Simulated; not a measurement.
# One elementary step

Start structure (GaSiH7S, closed shell), relaxed at PBE0-D4/def2-TZVP:

```
10
angstrom
Ga -0.1559 -1.3231 -0.1018
Si 1.4531 0.4622 -0.3215
H -0.8523 -1.9006 -1.3920
H -0.1853 -2.1815 1.2193
H -2.0074 1.1275 -0.3753
S -2.1572 0.1845 0.5710
H 1.0096 1.4711 -1.3326
H 1.6076 1.2164 0.9607
H 2.8170 0.0163 -0.7268
H -1.5294 0.9272 1.4990
```

The step: GaSiH₅ ([SiH3][GaH2]) + H₂S → GaH₃S ([SH][GaH2]) + SiH₄; bonds formed: Si2–H5; dative contacts that become bonds: Ga1–S6; bonds broken: Ga1–Si2, H5–S6. Basis: def2-TZVPP and def2-QZVPP; cores frozen in the correlated methods. Filled d shells of the heavier atoms are correlated. The def2 sets are not built for correlating such inner shells, so the correlated values are less sure here. Extrapolation: Hartree–Fock as exp(−7.88 √X), correlation as X^−2.97. Energies below are by CCSD(T) at an estimated basis limit (MP2 extrapolated from triple and quadruple zeta, plus CCSD(T) − MP2 in triple zeta).

(1) What are the electronic barrier and the energy of the step, from the start structure to the end structure? (To be estimated.)

The T1 diagnostic stays at or below 0.014.

Answers

(1) The calculation gives: Barrier 0.982 eV; step energy -0.547 eV (downhill); reverse barrier, their difference, 1.529 eV. Barrier and step energy count from the start structure, the reverse barrier from the end structure.

The saddle point: One imaginary mode of 962i cm⁻¹.
| pair | start (Å) | saddle (Å) | end (Å) |
| --- | --- | --- | --- |
| Ga1–S6 | 2.59 | 2.44 | 2.22 |
| Si2–H5 | 3.52 | 1.91 | 1.50 |
| Ga1–Si2 | 2.41 | 2.61 | 3.33 |
| H5–S6 | 1.34 | 1.69 | 3.36 |

Zero-point energy (harmonic, PBE0-D4): ZPE is 1.519 eV at the start and 1.442 eV at the saddle, so the barrier goes from 0.982 to 0.905 eV.

Labels in which every atom is bracketed show which atoms are joined, not bond orders.

For scale, one of the runs: CCSD(T)/def2-TZVPP, 230 basis functions, launched by `dft run in.yaml --threads 4 --pin off --events-out ev --progress --plain --max-ram 9574MiB`. Time: 93 s of wall clock on 4 CPU threads of an Arm Neoverse V1; the host was shared. Peak host memory: 3.5 GiB.
